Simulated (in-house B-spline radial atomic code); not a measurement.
Inner levels of astatine as electrons are removed. A shift is the extra binding of the orbital against the neutral atom ([Xe] 4f14 5d10 6s2 6p1/2(2) 6p3/2(3)). The density at the nucleus is averaged over the nuclear charge. Computed with an all-electron radial atomic-structure program (B-spline basis): Dirac-Hartree-Fock, jj configuration that fills j = l - 1/2 first, finite nuclei.

A number in brackets counts the electrons of a j subshell.

| ion | configuration | shift of 3d3/2 (eV) | shift of 4f5/2 (eV) | shift of 3p3/2 (eV) | radius of 3d3/2 (bohr) | radius of 4f5/2 (bohr) | radius of 3p3/2 (bohr) | Σ<r²> (bohr²) | change of density at nucleus (bohr⁻³) |
| --- | --- | --- | --- | --- | --- | --- | --- | --- | --- |
| At31+ | [Kr] 4d10 4f5/2(6) 4f7/2(2) | 1040.01 | 963.52 | 1029.01 | 0.14943 | 0.36471 | 0.17196 | 4.6759 | -4167.4 |
| At32+ | [Kr] 4d10 4f5/2(6) 4f7/2(1) | 1110.18 | 1023.9 | 1097.64 | 0.14938 | 0.36045 | 0.17187 | 4.4562 | -3865.82 |
| At33+ | [Kr] 4d10 4f5/2(6) | 1181.81 | 1085.37 | 1167.62 | 0.14933 | 0.35632 | 0.17176 | 4.2457 | -3550.67 |
| At34+ | [Kr] 4d10 4f5/2(5) | ? | ? | ? | ? | ? | ? | ? | ? |
| At35+ | [Kr] 4d10 4f5/2(4) | 1326.43 | 1209.77 | 1314.57 | 0.14902 | 0.34848 | 0.17156 | 3.8551 | -2853.09 |
| At36+ | [Kr] 4d10 4f5/2(3) | ? | ? | ? | ? | ? | ? | ? | ? |
| At37+ | [Kr] 4d10 4f5/2(2) | 1476.36 | 1338.3 | 1466.96 | 0.14867 | 0.34108 | 0.17134 | 3.4942 | -2099.95 |

Question: Fill in the row of At34+.

Answer: shift of 3d3/2 (eV): 1253.45; shift of 4f5/2 (eV): 1147.05; shift of 3p3/2 (eV): 1240.41; radius of 3d3/2 (bohr): 0.14918; radius of 4f5/2 (bohr): 0.35235; radius of 3p3/2 (bohr): 0.17167; Σ<r²> (bohr²): 4.0465; change of density at nucleus (bohr⁻³): -3208.88.

Question: Fill in the row of At36+.

Answer: shift of 3d3/2 (eV): 1400.74; shift of 4f5/2 (eV): 1273.52; shift of 3p3/2 (eV): 1390.09; radius of 3d3/2 (bohr): 0.14885; radius of 4f5/2 (bohr): 0.34473; radius of 3p3/2 (bohr): 0.17145; Σ<r²> (bohr²): 3.6712; change of density at nucleus (bohr⁻³): -2483.52.

Timing: 8 timed runs behind this took 0.46 to 1.5 s of wall time each (median 0.74 s), on one thread (processor not recorded).
